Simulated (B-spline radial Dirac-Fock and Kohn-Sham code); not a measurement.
**EELS cross sections of the Rn N6 (4f5/2) edge**

System: the Rn atom in the configuration [Xe] 4f14 5d10 6s2 6p6. Method: the first Born approximation with generalised oscillator strengths from a Dirac-Hartree-Slater potential (longitudinal and transverse terms; continuum final states only, so no white lines or fine structure). Computed with an atomic code on a B-spline grid. The edge is taken at 238.0 eV (tabulated value).

Edge shape dσ/dE in barn per eV:

| E − edge (eV) | 120 kV, 5 mrad | 200 kV, 50 mrad | 300 kV, 10 mrad |
| --- | --- | --- | --- |
| 1 | 10.1 | 15.4 | 11.3 |
| 3 | 11.5 | 18.3 | 13.1 |
| 6 | 11.5 | 23.3 | 14.2 |
| 10 | 11.6 | 49.0 | 19.9 |
| 15 | 10.3 | 44.9 | 17.9 |
| 20 | 9.28 | 35.5 | 15.0 |
| 30 | 9.38 | 30.9 | 14.0 |
| 40 | 11.7 | 31.9 | 16.1 |
| 50 | 15.8 | 36.3 | 20.4 |
| 65 | 25.0 | 48.6 | 31.0 |
| 80 | 36.7 | 66.3 | 45.1 |
| 100 | 50.6 | 89.4 | 62.9 |
| 125 | 61.4 | 110 | 78.5 |
| 150 | 64.9 | 121 | 85.6 |
| 200 | 58.2 | 118 | 81.8 |
| 250 | 46.7 | 104 | 69.7 |
| 300 | 35.7 | 87.6 | 56.7 |

For the first setting the maximum lies 150 eV above the edge, a delayed edge: the centrifugal barrier keeps slow electrons of high angular momentum away from the core. The intensity 300 eV above the edge is 55 % of the maximum.
